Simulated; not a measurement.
Problem. The mean radii <r> (bohr) of the occupied orbitals of an atom or ion are listed with their occupations. Calculated with a radial shooting solver on a logarithmic mesh with Libxc functionals: non-relativistic Kohn-Sham, LB94 model potential, spin-polarised, spherical densities, point nucleus.

| orbital | occ. | <r> |
|---|---|---|
| 1s down | 1 | 0.01574 |
| 1s up | 1 | 0.01574 |
| 2s down | 1 | 0.06574 |
| 2s up | 1 | 0.06574 |
| 2p down | 3 | 0.05538 |
| 2p up | 3 | 0.05538 |
| 3s up | 1 | 0.1631 |
| 3s down | 1 | 0.1630 |
| 3p up | 3 | 0.1544 |
| 3p down | 3 | 0.1544 |
| 3d up | 5 | 0.1335 |
| 3d down | 5 | 0.1335 |
| 4s up | 1 | 0.3457 |
| 4s down | 1 | 0.3459 |
| 4p up | 3 | 0.3443 |
| 4p down | 3 | 0.3445 |
| 4d up | 5 | 0.3386 |
| 4d down | 5 | 0.3388 |
| 4f up | 7 | 0.3217 |
| 4f down | 7 | 0.3219 |
| 5s up | 1 | 0.7056 |
| 5s down | 1 | 0.7036 |
| 5p up | 3 | 0.7328 |
| 5p down | 3 | 0.7304 |
| 5d up | 5 | 0.8058 |
| 5d down | 5 | 0.8016 |
| 6s up | 1 | 1.563 |
| 6s down | 1 | 1.581 |
| 6p up | 3 | 1.751 |
| 6p down | 3 | 1.786 |
| 5f up | 7 | 1.102 |
| 6d up | 1 | 2.547 |
| 7s up | 1 | 4.155 |
| 7s down | 1 | 4.352 |

Name the element and its charge. Open shells, if any, are filled with parallel spins first.

Solution. Z = 96, curium, charge 0: Cm in [Rn] 5f7 6d1 7s2. The 1s radius gives Z: for a bare nucleus <r> = 1.5/Z, 0.01562 bohr for Z = 96, and screening makes it slightly larger (0.01574 here). The occupations add up to 96, and the charge is Z minus that.

Cost: the run behind this took 4.5 s (wall time) on one thread (processor not recorded).
